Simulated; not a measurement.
The numbers below are computed, except where a source is named.
Cn, configuration [Rn] 5f14 6d10 7s2 (a chosen configuration; the ground configuration is not known).

Level of theory: non-relativistic Kohn-Sham, exchange-only LDA, spin-polarised, spherical densities, point nucleus; relativity is left out, which matters for an element this heavy (a radial shooting solver on a logarithmic mesh with Libxc functionals).

Energy parts (eV):
part                   energy
total             -1113440.81
kinetic            1113440.81
electron-nucleus  -2640177.77
Hartree             428957.44
exchange            -15661.29

Orbitals (lengths in bohr, moments of r in powers of bohr; r(max) is where P^2 peaks; r(90%) holds 90 % of the orbital's charge):
orbital  occ.  eigenvalue (eV)    r(max)      <r>  r(90%)      <r^2>
1s          2        -151060.8  0.008963  0.01349  0.0240  0.0002429
2s          2        -27273.33   0.04824  0.05605  0.0857   0.003677
2p          6        -26562.12   0.03723  0.04715  0.0759   0.002685
3s          2        -7344.535    0.1288   0.1375   0.200    0.02151
3p          6        -6979.973    0.1202   0.1298   0.192    0.01943
3d         10        -6296.099   0.09289   0.1116   0.171    0.01444
4s          2        -2067.117    0.2741   0.2838   0.402    0.09048
4p          6        -1887.139    0.2695   0.2806   0.402    0.08906
4d         10        -1547.941    0.2552   0.2716   0.398    0.08444
4f         14        -1069.388    0.2088   0.2499   0.378    0.07173
5s          2        -500.8958    0.5357   0.5543   0.777     0.3427
5p          6        -422.0488    0.5437   0.5671   0.801     0.3602
5d         10        -278.4521    0.5604   0.5978   0.859     0.4040
5f         14         -94.4886    0.5957   0.6803    1.02     0.5356
6s          2         -77.4846     1.079    1.163    1.64      1.506
6p          6         -51.4019     1.146    1.263    1.80      1.789
6d         10         -11.1901     1.368    1.674    2.53      3.256
7s          2          -4.1706     2.813    3.441    5.15      13.58

The highest occupied level is 7s at -4.171 eV. Virial ratio -V/T = 2.00000. The density falls to 0.001 e/bohr^3 at r = 4.78 bohr. Summed over all electrons, <r^2> = 90.74 bohr^2, which gives a Langevin (diamagnetic) susceptibility term of -71.9 x 10^-6 cm^3/mol. The electron density at the nucleus is 1.02e+06 e/bohr^3.

The calculation behind this needed 0.39 s of wall time on one thread (processor not recorded).
